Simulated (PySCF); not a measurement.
NQR parameters of [Pt(phosphinine)Cl3]- (SMILES [Cl][Pt-]([Cl])([Cl])<-[p]1ccccc1)

Bonds: Pt1-P2 2.185 Å, Pt1-Cl13 2.348 Å, Pt1-Cl14 2.338 Å, Pt1-Cl15 2.349 Å, P2-C3 1.721 Å, P2-C7 1.721 Å, C3-C4 1.390 Å, C4-C5 1.398 Å, C5-C6 1.398 Å, C6-C7 1.390 Å. C3 carries H8; C4 carries H9; C5 carries H10; C6 carries H11; C7 carries H12.

Total charge -1.

Level of theory for the field gradients with picture change: PBE0/pcSseg-1 (x2c-TZVPall-2c with s functions decontracted on Pt, pcSseg-1 with s functions decontracted on P, pcSseg-1 with s functions decontracted on Cl), spin–orbit X2C-1e with SNSO screening, gas phase, Gaussian nuclear model, structure from PBE0-D3(BJ)/def2-SVP (PySCF integrals, density fitting).

Quadrupole moments (barn): 35Cl -0.08165.

(1) Give Vzz, the asymmetry η and eQq/h.

(2) Where would the pure NQR of 35Cl at Cl13/Cl15 lie?

(3) What do the heavy atoms' gradients become without picture change?

Answers

(1) 
| nucleus | atoms | Vzz (au) | η | eQq/h (MHz) |
| --- | --- | --- | --- | --- |
| 35Cl | Cl13/Cl15 | 2.584 | 0.06 | -49.6 |
| 35Cl | Cl14 | 2.285 | 0.27 | -43.8 |

(2) I = 3/2: ν = ½|eQq/h|(1 + η²/3)^½ = 25 MHz, an estimate for the free molecule; solids mostly lie some per cent lower.

(3) 
```csv
atoms,with picture change,without
Pt1,0.902,-1.946
```

Vzz in au. Without picture change the untransformed operator acts on decoupled orbitals, whose amplitude near the nucleus is too large.

Run time: the PySCF run behind this (15 atoms in its input) needed 26 min on one thread of Arm Neoverse V2, with a peak memory of 3 GiB. The host was shared with other jobs.
